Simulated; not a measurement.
`[F][GaH][ZnH]` + H₂ → `[ZnH2]` + `[F][GaH2]` at 400 K and 1 bar (hydrogenolysis of a Zn–Ga bond).

Gas-phase electronic energies from the program, PBE0-D4/def2-TZVP geometries. CCSD(T)/CBS adds triple-zeta CCSD(T) − MP2 to the extrapolated MP2 energy (def2 sets, frozen cores). This one scheme is used for every species. For Ga outer-core shells are correlated without core-valence functions, which leaves a few kJ/mol of doubt a bond. Scalar relativity is left out up to krypton.

```csv
species,CCSD(T)/CBS energy (Eh),H − E (kJ/mol),S (J/(mol·K))
`[F][GaH][ZnH]`,-3803.33961,63.8,343.9
H₂,-1.17544,38.0,139.0
`[ZnH2]`,-1779.54550,43.9,212.3
`[F][GaH2]`,-2024.95631,56.3,268.5
```

H − E and S are ideal-gas, rigid-rotor, harmonic terms from PBE0-D4/def2-TZVP. For small species the MP2-based limit differs from directly extrapolated CCSD(T) by up to some mEh (0.8 for H₂); such offsets cancel only in part. 1 Eh = 2625.50 kJ/mol, R = 8.31446 J/(mol·K).

Task: By hand: ΔE, ΔH, ΔS and ΔG.

Result: ΔE = (-1779.54550) + (-2024.95631) − (-3803.33961) − (-1.17544) = 0.01324 Eh = 34.8 kJ/mol. Δ(H − E) = 43.9 + 56.3 − 63.8 − 38.0 = -1.6, so ΔH = 33.2 kJ/mol. ΔS = 212.3 + 268.5 − 343.9 − 139.0 = -2.1 J/(mol·K). ΔG = 33.2 − 400 × (-2.1)/1000 = 34.0 kJ/mol.

Task: By hand: the equilibrium constant, and the temperature at which ΔG would vanish if ΔH and ΔS stayed fixed.

Result: log₁₀ K = −ΔG/(RT ln 10) = -4.4. ΔH and −TΔS have one sign here, so there is no such temperature.

The number of gas molecules stays the same, so ΔS is small and ΔH decides. A doubt of 5 kJ/mol in ΔE shifts log₁₀ K by 0.7 here. These are equilibria of isolated gas molecules and say nothing of rates. Largest T1 diagnostic: 0.016 (customary marks: 0.02 for closed shells, 0.045 for open ones).

ΔS is within the doubt of such terms, so its sign, and with it that verdict, could turn.

Wall-clock times of runs on species here (2 to 5 atoms): PBE0-D4/def2-TZVP relaxation (4 runs), 0.15 to 17 s each; PBE0-D4/def2-TZVP vibrational analysis (4 runs), 0.15 to 61 s each. They ran on 2 threads of Arm Neoverse V2 (where recorded). Some hosts were shared with other jobs. The program was a development build.
